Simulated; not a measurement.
Reactions of `C[O][In]([NH2])[F]`.

Calculated with an electronic-structure code (gas phase, PBE0-D4/def2-TZVP geometries, no zero-point term in ΔE). CBS: MP2 limit from def2 TZ/QZ plus the TZ coupled-cluster correction, frozen cores. This one scheme is used for every species, atoms too. No spin–orbit coupling; open shells (•) take unrestricted orbitals. Spin–orbit coupling would lower the free atoms: a little for C, F, O; strongly for In. def2 core potentials past Kr. For Br, In outer-core shells are correlated without core-valence functions, so the limit isn't a true one: a few kJ/mol of doubt a bond, and 10 to 20 or more in all where bonds break to atoms. Scalar relativity is left out up to krypton. One conformer a species, not always the lowest.

(1) Order these by ΔE at CCSD(T)/CBS, lowest first. (Estimate.)
A. `C[O][In]([NH2])[F]` + NH₃ → `C[O][In]([NH2])[NH2]` + H–F
B. `C[O][In]([NH2])[F]` + H₂S → `C[O][In]([NH2])[SH]` + H–F
C. `C[O][In]([NH2])[F]` + H₂S → `C[O][In]([F])[SH]` + NH₃
D. `C[O][In]([NH2])[F]` → F• + `C[O][In][NH2]`•
E. `C[O][In]([NH2])[F]` + HCl → `C[O][In]([F])[Cl]` + NH₃
F. `C[O][In]([NH2])[F]` → C• + F• + 5 H• + In• + N• + O•
G. `C[O][In]([NH2])[F]` + HBr → `[NH2][In]([F])[Br]` + CH₃OH
H. `C[O][In]([NH2])[F]` + H–F → `C[O][In]([F])[F]` + NH₃

Largest T1 diagnostic: 0.021, for `C[O][In][NH2]`•.

Results:

(1) G (-110.6 kJ/mol), E (-93.7 kJ/mol), C (-79.5 kJ/mol), B (-35.3 kJ/mol), H (-26.3 kJ/mol), A (+51.7 kJ/mol), D (+483.5 kJ/mol), F (+3406.6 kJ/mol).

Wall-clock times of runs on species here: PBE0-D4/def2-TZVP vibrational analysis (14 runs), 1.2 s to 6.7 min each. They ran on 2 to 4 threads of various AMD EPYC, Arm Neoverse and Intel Xeon processors (where recorded), plus one NVIDIA H100 GPU for one of the runs. Some shared hosts and GPUs; development build.
